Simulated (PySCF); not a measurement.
## Reading a saddle point

A first-order saddle point of CH$_{9}$BN$_{2}$, singlet, PBE0-D4/def2-TZVP, with one imaginary mode of 1441i cm⁻¹:

```json
{"atom": "B1", "x (Å)": "-0.1698", "y (Å)": "0.8145", "z (Å)": "0.6773"}
{"atom": "N2", "x (Å)": "0.5927", "y (Å)": "-0.4656", "z (Å)": "0.1125"}
{"atom": "C3", "x (Å)": "-0.1269", "y (Å)": "-1.7187", "z (Å)": "-0.0296"}
{"atom": "H4", "x (Å)": "0.4694", "y (Å)": "1.3763", "z (Å)": "1.5357"}
{"atom": "H5", "x (Å)": "-1.3166", "y (Å)": "0.5640", "z (Å)": "0.9663"}
{"atom": "H6", "x (Å)": "0.5189", "y (Å)": "0.4478", "z (Å)": "-0.8497"}
{"atom": "N7", "x (Å)": "-0.0612", "y (Å)": "1.5807", "z (Å)": "-0.7286"}
{"atom": "H8", "x (Å)": "1.5033", "y (Å)": "-0.6139", "z (Å)": "0.5270"}
{"atom": "H9", "x (Å)": "-0.3879", "y (Å)": "-2.1570", "z (Å)": "0.9393"}
{"atom": "H10", "x (Å)": "-1.0604", "y (Å)": "-1.5376", "z (Å)": "-0.5667"}
{"atom": "H11", "x (Å)": "0.4558", "y (Å)": "-2.4499", "z (Å)": "-0.5969"}
{"atom": "H12", "x (Å)": "0.5047", "y (Å)": "2.4176", "z (Å)": "-0.7538"}
{"atom": "H13", "x (Å)": "-0.9221", "y (Å)": "1.7416", "z (Å)": "-1.2329"}
```

Computed with PySCF 2.14 with density fitting (its default auxiliary sets; JK sets also for MP2 and CCSD(T)) (basis: def2-TZVPP and def2-QZVPP); correlated methods freeze the cores. Extrapolation: Hartree–Fock as exp(−7.88 √X), correlation as X^−2.97.

Question: Which contacts change along the imaginary mode, and what lies on either side? (A judgement: the text doesn't fix the answer.)

Answer: Computed: The step is CH₆BN ([BH2][NH][CH3]) + NH₃ → BNH₄ ([BH2][NH2]) + CH₅N ([CH3][NH2]) (still joined by a long B–N bond), with the molecules in contact on both sides. Shortening one way: B1–N7, N2–H6; lengthening the same way: B1–N2, H6–N7.
```csv
pair,one side (Å),saddle (Å),other side (Å)
B1–N7,1.69,1.60,1.49
N2–H6,2.70,1.33,1.02
B1–N2,1.49,1.59,1.67
H6–N7,1.02,1.28,2.67
```

Question: Which side is lower, and how far does the saddle lie above each? (Judge from chemistry; the value comes from the calculation.)

Answer: Computed: The side with B1–N7, N2–H6 short is lower by 4.61 kcal/mol; the saddle lies 21.68 kcal/mol above it and 17.06 kcal/mol above the other (CCSD(T) at an estimated basis limit (MP2 extrapolated from triple and quadruple zeta, plus CCSD(T) − MP2 in triple zeta); electronic energies).

No T1 diagnostic of these runs exceeds 0.010.

Labels in which every atom is bracketed show which atoms are joined, not bond orders.

For scale, one of the runs: CCSD(T)/def2-TZVPP, 250 basis functions, launched by `OMP_NUM_THREADS=4 python run.py`. Hardware: 4 CPU threads of an Arm Neoverse V2, shared host. Wall time 19 min; peak host memory 5.4 GiB.
